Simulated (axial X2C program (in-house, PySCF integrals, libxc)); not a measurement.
# Excited states of LvCl⁻ by EOM-EE-CCSD

Computed with an axial X2C code built on PySCF integrals: two-component X2C with atomic mean-field Coulomb and Gaunt terms, Gaussian nuclei, basis Lv dyall-acv3z, Cl dyall-av3z with contracted cores.

R = 2.923 Å (near the PBE0 minimum at charge -1 of the determinant lowest at the starting distance; the state shown can have its own minimum elsewhere).

Hartree–Fock spinors of LvCl⁻ (one of each Kramers pair; a window near the gap, which can cut inner shells):

| ω | occupied | ε (eV) | character |
| --- | --- | --- | --- |
| 1/2 | yes | -21.49 | 54% Cl s, 38% Lv s, 2% Lv p |
| 1/2 | yes | -9.99 | 90% Lv p, 8% Cl p |
| 1/2 | yes | -5.89 | 91% Cl p, 5% Lv p |
| 3/2 | yes | -5.82 | 95% Cl p, 2% Lv p |
| 1/2 | yes | -5.63 | 86% Cl p, 9% Lv p, 2% Lv d |
| 3/2 | yes | -1.29 | 92% Lv p, 3% Cl p, 3% Lv d |
| 1/2 | no | 3.20 | 69% Lv p, 28% Lv s |
| 1/2 | no | 3.54 | 97% Lv p |
| 3/2 | no | 3.79 | 99% Lv p |
| 1/2 | no | 4.25 | 63% Lv s, 30% Lv p, 3% Cl p |
| 1/2 | no | 5.23 | 77% Lv p, 9% Cl p, 6% Lv d |
| 1/2 | no | 5.76 | 55% Lv d, 38% Cl p, 4% Cl s |

Vertical excitation energies from the closed-shell determinant state of LvCl⁻:

```tsv
Ω	excitation (eV)	cm⁻¹	hole of the leading pair	particle of the leading pair	weight of the pair (for Ω = 0 its time-reversed partner can hold as much again)	singles weight
2	0.363	2926	92% Lv pπ	52% Lv pσ, 20% Lv pπ, 18% Lv sσ	0.97	0.97
1	0.455	3672	92% Lv pπ	52% Lv pσ, 22% Lv pπ, 15% Lv sσ	0.96	0.97
2	1.786	14407	92% Lv pπ	53% Lv sσ, 22% Lv pπ, 15% Lv pσ	0.96	0.96
1	1.868	15070	91% Lv pπ	47% Lv sσ, 27% Lv pπ, 18% Lv pσ	0.94	0.95
2	2.360	19031	91% Lv pπ	63% Lv pπ, 14% Lv sσ, 10% Lv pσ	0.95	0.95
1	2.396	19325	91% Lv pπ	61% Lv pπ, 20% Lv sσ, 7% Lv pσ	0.94	0.95
0⁻	2.406	19408	91% Lv pπ	97% Lv pπ	0.48	0.97
3	2.412	19451	91% Lv pπ	97% Lv pπ	0.97	0.97
```

This point took 54 s on 1 thread of Arm Neoverse V2 (shared host).

Reference electrons by ω block (each with its −ω partner): 1/2: 37, 3/2: 20, 5/2: 8, 7/2: 2. 14 electrons of LvCl⁻ correlated (inner shells frozen), 88 natural virtual spinors (a truncated set); levels can be off by some tenths of an eV. Roots sought by Ω: (0: 5, 1: 4, 2: 3, 3: 1); the list ends where they run out and leaves out roots under 60 % singles weight. The solver can skip a root, and states that need a further excitation, which the method places far too high, are missing though they may lie low or lowest. T1 of the reference 0.012 (Lee–Taylor). The highest Hartree–Fock level of the anion lies at -1.29 eV; relaxation, partly offset by correlation, puts the detachment threshold some tenths of an eV to over one eV lower in magnitude, and states above it are held by the basis set and are not bound. Number of frozen shells: Lv 6 s, 5 p, 4 d, 2 f; Cl 2 s, 1 p.
